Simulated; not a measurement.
Results of a calculation; reference values are marked as such.
All-electron atom: Mo IV in [Kr] 4d3. Level of theory: Dirac Kohn-Sham, LDA (Slater exchange, Perdew-Wang correlation), spin-unpolarised, spherical densities, finite nucleus; open shells fill j = l - 1/2 first; Fermi nuclear charge, rms radius 4.4091 fm (a radial shooting solver on a logarithmic mesh with Libxc functionals).

Unscreened Slater integrals over Kohn-Sham orbitals (cm^-1). Large and small components are both included. Empty in this configuration: 4d5/2.

F0(4d3/2,4d3/2): 123690
F2(4d3/2,4d3/2): 62479
F0(4d3/2,4p3/2): 138920
F2(4d3/2,4p3/2): 68401
G1(4d3/2,4p3/2): 85466
G3(4d3/2,4p3/2): 52185
F0(4d3/2,4p1/2): 140070
G1(4d3/2,4p1/2): 84640
F0(4d3/2,4s1/2): 143950
G2(4d3/2,4s1/2): 61258
F0(4d3/2,4d5/2): 123220
F2(4d3/2,4d5/2): 62250
G2(4d3/2,4d5/2): 62230
G4(4d3/2,4d5/2): 40791
F0(4p3/2,4p3/2): 161790
F2(4p3/2,4p3/2): 85019
F0(4p3/2,4p1/2): 163690
G2(4p3/2,4p1/2): 85846
F0(4p3/2,4s1/2): 170090
G1(4p3/2,4s1/2): 114850
F0(4p3/2,4d5/2): 138240
F2(4p3/2,4d5/2): 67879
G1(4p3/2,4d5/2): 84603
G3(4p3/2,4d5/2): 51650
F0(4p1/2,4p1/2): 165680
F0(4p1/2,4s1/2): 172360
G1(4p1/2,4s1/2): 117340
F0(4p1/2,4d5/2): 139370
G3(4p1/2,4d5/2): 51054
F0(4s1/2,4s1/2): 180020
F0(4s1/2,4d5/2): 143180
G2(4s1/2,4d5/2): 60410
F0(4d5/2,4d5/2): 122760
F2(4d5/2,4d5/2): 62030
F4(4d5/2,4d5/2): 40660

Time and hardware: the calculation behind this took 0.1 s (wall time) on one thread (processor not recorded).
